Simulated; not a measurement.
C₂H₉AlN, that is [Al(NMe2)H3]- with one electron fewer. Charge 0, multiplicity 2. Geometry PBE-D4/def2-SVPD, that of the charge -1 singlet.

```xyz
13

Al   -0.4475    0.5058    1.6387
N     0.0089    0.1913   -0.1840
C    -0.9244   -0.4080   -1.0918
C     1.3682   -0.0334   -0.5794
H    -0.8032   -0.0231   -2.1426
H    -1.9668   -0.1932   -0.7777
H    -0.8276   -1.5317   -1.1729
H     2.0667    0.4665    0.1231
H     1.6600   -1.1253   -0.6157
H     1.5837    0.3660   -1.6095
H    -1.9862    1.1047    1.6423
H     0.6694    1.5687    2.2297
H    -0.4011   -0.8884    2.5398
```

Problem. Estimate the α-spin orbital energies around the gap (eV) with PBE-D4/def2-TZVPD, r2SCAN-D4/def2-TZVPD, PBE0-D4/def2-TZVPD.

Solution. 
```json
{"orbital": "HOMO−5", "PBE-D4/def2-TZVPD": "-9.71", "r2SCAN-D4/def2-TZVPD": "-10.19", "PBE0-D4/def2-TZVPD": "-11.44"}
{"orbital": "HOMO−4", "PBE-D4/def2-TZVPD": "-9.69", "r2SCAN-D4/def2-TZVPD": "-10.07", "PBE0-D4/def2-TZVPD": "-11.32"}
{"orbital": "HOMO−3", "PBE-D4/def2-TZVPD": "-8.31", "r2SCAN-D4/def2-TZVPD": "-8.67", "PBE0-D4/def2-TZVPD": "-9.74"}
{"orbital": "HOMO−2", "PBE-D4/def2-TZVPD": "-7.17", "r2SCAN-D4/def2-TZVPD": "-7.82", "PBE0-D4/def2-TZVPD": "-9.09"}
{"orbital": "HOMO−1", "PBE-D4/def2-TZVPD": "-6.40", "r2SCAN-D4/def2-TZVPD": "-6.65", "PBE0-D4/def2-TZVPD": "-7.44"}
{"orbital": "HOMO", "PBE-D4/def2-TZVPD": "-6.18", "r2SCAN-D4/def2-TZVPD": "-6.35", "PBE0-D4/def2-TZVPD": "-7.21"}
{"orbital": "LUMO", "PBE-D4/def2-TZVPD": "-0.82", "r2SCAN-D4/def2-TZVPD": "-0.17", "PBE0-D4/def2-TZVPD": "-0.28"}
{"orbital": "LUMO+1", "PBE-D4/def2-TZVPD": "0.03", "r2SCAN-D4/def2-TZVPD": "0.70", "PBE0-D4/def2-TZVPD": "0.56"}
{"orbital": "LUMO+2", "PBE-D4/def2-TZVPD": "0.10", "r2SCAN-D4/def2-TZVPD": "0.75", "PBE0-D4/def2-TZVPD": "0.80"}
{"orbital": "LUMO+3", "PBE-D4/def2-TZVPD": "0.52", "r2SCAN-D4/def2-TZVPD": "1.32", "PBE0-D4/def2-TZVPD": "1.03"}
{"orbital": "LUMO+4", "PBE-D4/def2-TZVPD": "0.58", "r2SCAN-D4/def2-TZVPD": "1.46", "PBE0-D4/def2-TZVPD": "1.13"}
{"orbital": "LUMO+5", "PBE-D4/def2-TZVPD": "0.74", "r2SCAN-D4/def2-TZVPD": "1.54", "PBE0-D4/def2-TZVPD": "1.36"}
{"orbital": "β HOMO", "PBE-D4/def2-TZVPD": "-6.07", "r2SCAN-D4/def2-TZVPD": "-6.25", "PBE0-D4/def2-TZVPD": "-7.11"}
{"orbital": "β LUMO", "PBE-D4/def2-TZVPD": "-5.44", "r2SCAN-D4/def2-TZVPD": "-5.22", "PBE0-D4/def2-TZVPD": "-4.59"}
```

Wall-clock times with 13 atoms in the input: PBE-D4/def2-TZVPD single point, 3.9 s; PBE0-D4/def2-TZVPD single point, 6 s; r2SCAN-D4/def2-TZVPD single point, 7.5 s. They ran on 4 threads of Arm Neoverse V2. Launch command: `dft run in.yaml --threads 4 --pin off --events-out ev --progress --plain --max-ram 3916MiB`. Each time covers all that its run computed. The hosts were shared, and the program was a development build.
